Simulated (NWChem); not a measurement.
```
               SMILES         formula       geometry optimised at
-  ------------------  --------------  --------------------------
A  [OH][Al]([OH])[Br]        AlH2O2Br  B3LYP/6-31G* (spherical d)
B            Sc1ccco1          C4H4OS  B3LYP/6-31G* (spherical d)
C        O[Si](F)(O)O         SiH3O3F               PBE0/def2-SVP
D           [Cl][PbH]  PbHCl, singlet               PBE0/def2-SVP
```

Q: Rank by dipole moment, lowest first, as NWChem gives it at BP86/def2-SVP; def2 core potentials past Kr. Flexible species stand in one conformer each, which need not be the lowest.

A: C (0.45 D), A (0.80 D), B (1.42 D), D (3.30 D)
